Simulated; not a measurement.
Cost and result up the ladder for nido-2,3-C2B4H8 (F for H, site b on B) (C₂H₇B₄F) (14 atoms). Total charge 0; singlet. Geometry: B3LYP-D4/def2-SVP.

```
atom    x (Å)    y (Å)    z (Å)
  B1  -0.9607   1.0065  -0.2594
  B2   1.1530  -0.8014  -0.1775
  B3   0.8368   0.9692  -0.2032
  B4  -0.0564  -0.0249   0.9060
  C5  -1.3336  -0.4734  -0.1986
  C6  -0.2530  -1.3977  -0.1567
  F7   1.6954   1.9817  -0.0120
  H8  -2.3285  -0.8054   0.1121
  H9  -1.6451   1.9649  -0.0507
 H10   2.1951  -1.3196   0.0981
 H11  -0.0910  -0.0113   2.0989
 H12  -0.4413  -2.4196   0.1853
 H13  -0.0851   1.2640  -1.1983
 H14   1.3143   0.0671  -1.1441
```

The program on 4 threads of Arm Neoverse V1 on a shared host. Times are rough, and most runs start from the orbitals of an earlier one. CAM-B3LYP-D4/def2-TZVP serves as the yardstick here, not as an exact answer. Differences are given only for rows in sets of like size (and for xTB, whose basis is part of the method), since another set adds its own error. Binding counts from free atoms at the same level (B doublet, C triplet, F doublet, H doublet; other spins of the atoms weren't run), without zero-point energy or a counterpoise term.

LC-ωPBE has ω = 0.4 bohr⁻¹. HSE06 is defined as in plane-wave codes, on full-range PBE exchange. Correlated methods freeze 7 core orbitals. The rows differ in basis, and correlated rows in double-zeta sets carry the largest basis error. Another isomer (singlet) lies 0.05 eV lower at PBE0-D4/def2-TZVP; other spin states weren't run for this one.

Correlated methods converge slowly with the basis, most of all in double-zeta sets.

```json
{"level": "PBE-D4/def2-SVP", "functions": "133", "wall time": "1.4 s", "binding energy per atom (eV)": "4.48", "difference from CAM-B3LYP-D4/def2-TZVP (eV)": "–"}
{"level": "PBE0-D4/def2-SVP", "functions": "133", "wall time": "1.7 s", "binding energy per atom (eV)": "4.42", "difference from CAM-B3LYP-D4/def2-TZVP (eV)": "–"}
{"level": "PBE-D4/def2-TZVP (with forces)", "functions": "259", "wall time": "3.6 s", "binding energy per atom (eV)": "4.41", "difference from CAM-B3LYP-D4/def2-TZVP (eV)": "0.12"}
{"level": "LC-ωPBE/def2-TZVP", "functions": "259", "wall time": "3.9 s", "binding energy per atom (eV)": "4.33", "difference from CAM-B3LYP-D4/def2-TZVP (eV)": "0.04"}
{"level": "HSE06-D4/def2-TZVP", "functions": "259", "wall time": "4 s", "binding energy per atom (eV)": "4.36", "difference from CAM-B3LYP-D4/def2-TZVP (eV)": "0.07"}
{"level": "PBE0-D4/def2-TZVP", "functions": "259", "wall time": "4.2 s", "binding energy per atom (eV)": "4.35", "difference from CAM-B3LYP-D4/def2-TZVP (eV)": "0.06"}
{"level": "CAM-B3LYP-D4/def2-TZVP", "functions": "259", "wall time": "4.2 s", "binding energy per atom (eV)": "4.29", "difference from CAM-B3LYP-D4/def2-TZVP (eV)": "0.00"}
{"level": "MP2/def2-TZVP", "functions": "259", "wall time": "4.2 s", "binding energy per atom (eV)": "4.25", "difference from CAM-B3LYP-D4/def2-TZVP (eV)": "-0.04"}
{"level": "r2SCAN-D4/def2-TZVP", "functions": "259", "wall time": "5.5 s", "binding energy per atom (eV)": "4.35", "difference from CAM-B3LYP-D4/def2-TZVP (eV)": "0.06"}
{"level": "CCSD(T)/def2-SVP", "functions": "133", "wall time": "18 s", "binding energy per atom (eV)": "4.13", "difference from CAM-B3LYP-D4/def2-TZVP (eV)": "–"}
```
